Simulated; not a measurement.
Reactions of C₄H₉Br (`CCCCBr`).

Computed with an electronic-structure code on PBE0-D4/def2-TZVP structures; ΔE is electronic, products minus reactants. CBS: MP2 limit from def2 TZ/QZ plus the TZ coupled-cluster correction, frozen cores. This one scheme is used for every species. Functionals use def2-TZVPP. B3LYP here is the variant with VWN-RPA as its local correlation; programs differ in this. For Br, Ga outer-core shells are correlated without core-valence functions, which leaves a few kJ/mol of doubt a bond. Scalar relativity is left out up to krypton. Each species was taken in one conformer, which may not be the lowest.

| reaction | r2SCAN-D4 (kcal/mol) | HF/CBS(def2) (kcal/mol) | B2PLYP (kcal/mol) | B3LYP-D4 (kcal/mol) | CCSD(T)/CBS(def2) (kcal/mol) |
| --- | --- | --- | --- | --- | --- |
| `CCCCBr` + tert-butanol → `CCCCOC(C)(C)C` + HBr | 6.8 | 7.6 | 7.9 | 6.4 | 7.6 |
| `CCCCBr` + `[NH2][Ga]([Cl])[Cl]` → `C[NH][Ga]([Cl])[Cl]` + `CCCBr` | 9.0 | 9.1 | 8.7 | 8.0 | 9.4 |
| `CCCCBr` + `N[SiH](N)F` → `CN[SiH](N)F` + `CCCBr` | 9.5 | 8.8 | 9.1 | 8.4 | 10.0 |
| `CCCCBr` + CH₃OH → `CCCOC` + `CBr` | 7.2 | 4.9 | 6.9 | 6.8 | 9.2 |
| `CCCCBr` + `C[NH][AlH2]` → `CC[N](C)[AlH2]` + `CCBr` | 5.6 | 7.8 | 6.4 | 5.5 | 6.7 |
| `CCCCBr` + HBr → `BrCBr` + propane | 8.7 | 9.1 | 7.8 | 8.0 | 9.6 |
| `CCCCBr` + H₂ → `CCBr` + ethane | -14.4 | -20.2 | -16.2 | -15.1 | -13.4 |
| `CCCCBr` + H₂ → propane + `CBr` | -12.3 | -18.7 | -14.3 | -13.1 | -11.5 |
| `CCCCBr` + ethane → `CCCBr` + propane | 0.0 | -0.2 | -0.1 | 0.0 | 0.1 |
| `CCCCBr` + `CBO` → `CCB(C)O` + `CCBr` | -10.2 | -8.3 | -9.1 | -9.3 | -8.7 |

Largest T1 diagnostic: 0.012, for `CBO`.

Wall times of runs on species here (2 to 27 atoms): PBE0-D4/def2-TZVPP single point (21 runs), 0.05 to 6 s each on 2 to 4 threads, plus one NVIDIA H100 GPU for 2 of the runs; PBE0-D4/def2-TZVP vibrational analysis (18 runs), 0.15 s to 3.6 min each on 2 to 4 threads, plus one NVIDIA H100 GPU for one of the runs. They ran on various AMD EPYC, Arm Neoverse and Intel Xeon processors (where recorded). Some hosts and some GPUs were shared, and the program was a development build.
